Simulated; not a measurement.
Starting geometry of a relaxation: H3Si3 (charge -1), drawn as [SiH]#[Si][SiH2-].

```xyz
6

Si     0.4809    -0.0131     0.0064
Si    -1.7521     0.0399     0.0327
Si     2.3871    -0.0583    -0.0160
H     -2.4545     1.3229     0.1837
H     -2.5185    -1.1981    -0.1735
H      3.8571    -0.0932    -0.0333
```
Charge -1, spin multiplicity 1.

The numbers are results of PBE0/def2-TZVPD, restricted, not measurements.

After 20 energy evaluations the energy has fallen by 2.21 eV and it rearranges. Against the intended bonding: Newly counted as bonds: Si1–H6 (3.38 → 1.73 Å). The end point (Cs): minimum.

Final geometry:
```xyz
6

Si     0.6163     0.0405    -0.3959
Si    -1.3885    -0.0778     0.7980
Si     2.6780     0.0608    -0.9090
H     -1.9367     1.1775     0.1179
H     -1.9937    -1.0660    -0.2001
H      2.0247    -0.1349     0.5891
```

Another start of this set ends 0.64 eV lower at this level ([Si-]1=[SiH][SiH2]1; Cs). Bonds are judged by distance (1.2 times the sum of covalent radii, 1.32 for bridging hydrogen, 1.5 where pieces are held stiffly; atoms across a flat four-ring of two O, N, S or halogen bridges, and doubly bridged s-block atoms, are not joined).
